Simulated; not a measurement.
Isolated molecules relaxed with PBE0-D4/def2-TZVP; ΔE leaves out vibrations. CCSD(T)/CBS is the MP2 limit (def2-TZVPP, def2-QZVPP) plus CCSD(T) − MP2 in def2-TZVPP, frozen cores. This one scheme is used for every species. Functionals use def2-TZVPP. B3LYP here is the variant with VWN-RPA as its local correlation; programs differ in this. HSE06 is defined as in plane-wave codes. One conformer a species, not always the lowest.

`BOCC` → `BO` + ethylene  (alkene loss)

**Question.** Is it downhill or uphill in electronic energy at CCSD(T)/CBS, and by how much? (Estimate.)

**Answer.** The program gave: Uphill: ΔE = +70.0 kJ/mol.

**Question.** What do these levels give: B3LYP-D4, r2SCAN0-D4, HSE06-D4, CAM-B3LYP-D4, r2SCANh, BHLYP? (An estimate is asked.)

**Answer.** The calculation gave: B3LYP-D4 70.5, r2SCAN0-D4 88.1, HSE06-D4 88.7, CAM-B3LYP-D4 80.6, r2SCANh 82.8, BHLYP 71.5 kJ/mol.

**Question.** What do rigid-rotor, harmonic-oscillator terms from PBE0-D4/def2-TZVP frequencies (298.15 K, 1 bar) make of the CCSD(T)/CBS value? (An estimate is asked.)

**Answer.** The program gave: ΔZPE = -15.3 kJ/mol, ΔH = +59.1 kJ/mol, ΔS = 149 J/(mol·K), ΔG = +14.6 kJ/mol.

Largest T1 diagnostic among the species: 0.014.

At CCSD(T), def2-SVP lies +9.7 kJ/mol from the extrapolated value and def2-TZVPP +0.4 kJ/mol. From r2SCAN to r2SCAN0 (25 % exact exchange), in def2-TZVPP and without D4, ΔE moves by +5.2 kJ/mol.

Wall-clock times of runs on species here (5 to 11 atoms): CCSD(T)/def2-SVP single point (3 runs), 0.3 to 2.3 s each on 2 to 4 threads; CCSD(T)/def2-QZVPP single point (2 runs), 7 to 37 s each on 2 threads, plus one NVIDIA H100 GPU for one of the runs. They ran on AMD EPYC 7R13 or Arm Neoverse V1 (where recorded). Some hosts and some GPUs were shared with other jobs. The program was a development build.
